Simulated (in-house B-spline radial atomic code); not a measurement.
Successive ionisation energies of bohrium; each step leads to the configuration of the next row (after the last: [Ar] 3d2). NIST's values go from ground level to ground level; the uncertainty of those that are theory runs from under 0.1 % in few-electron ions to several per cent in heavy many-electron ones. Computed with a radial B-spline atomic code at the basis-set limit: non-relativistic Hartree-Fock, average of the configuration, point nuclei.

This level leaves out relativity, spin-orbit splitting included, which matters for heavy ions.

```json
{"ion": "Bh80+", "configuration": "[Ar] 3d9", "ionisation energy (eV)": "11169.4", "tabulated value (eV)": "11130", "tabulated kind": "tabulated theory", "computed minus tabulated (eV)": "39", "highest orbital": "3d", "largest mean radius (bohr)": "0.13997"}
{"ion": "Bh81+", "configuration": "[Ar] 3d8", "ionisation energy (eV)": "?", "tabulated value (eV)": "?", "tabulated kind": "tabulated theory", "computed minus tabulated (eV)": "?", "highest orbital": "?", "largest mean radius (bohr)": "?"}
{"ion": "Bh82+", "configuration": "[Ar] 3d7", "ionisation energy (eV)": "11580.0", "tabulated value (eV)": "11560", "tabulated kind": "tabulated theory", "computed minus tabulated (eV)": "20", "highest orbital": "3d", "largest mean radius (bohr)": "0.13904"}
{"ion": "Bh83+", "configuration": "[Ar] 3d6", "ionisation energy (eV)": "11787.5", "tabulated value (eV)": "11780", "tabulated kind": "tabulated theory", "computed minus tabulated (eV)": "8", "highest orbital": "3d", "largest mean radius (bohr)": "0.13857"}
{"ion": "Bh84+", "configuration": "[Ar] 3d5", "ionisation energy (eV)": "11996.5", "tabulated value (eV)": "11980", "tabulated kind": "tabulated theory", "computed minus tabulated (eV)": "16", "highest orbital": "3d", "largest mean radius (bohr)": "0.13811"}
{"ion": "Bh85+", "configuration": "[Ar] 3d4", "ionisation energy (eV)": "?", "tabulated value (eV)": "?", "tabulated kind": "tabulated theory", "computed minus tabulated (eV)": "?", "highest orbital": "?", "largest mean radius (bohr)": "?"}
{"ion": "Bh86+", "configuration": "[Ar] 3d3", "ionisation energy (eV)": "12418.8", "tabulated value (eV)": "12830", "tabulated kind": "tabulated theory", "computed minus tabulated (eV)": "-411", "highest orbital": "3d", "largest mean radius (bohr)": "0.13719"}
```

**Question.** Fill in the row of Bh81+.

**Answer.** ionisation energy (eV): 11374.0; tabulated value (eV): 11340; computed minus tabulated (eV): 34; highest orbital: 3d; largest mean radius (bohr): 0.1395.

**Question.** Fill in the row of Bh85+.

**Answer.** ionisation energy (eV): 12206.9; tabulated value (eV): 12610; computed minus tabulated (eV): -403; highest orbital: 3d; largest mean radius (bohr): 0.13765.

Time and hardware: 8 timed runs behind this took 0.03 to 0.06 s of wall time each (median 0.05 s), on one thread (processor not recorded).
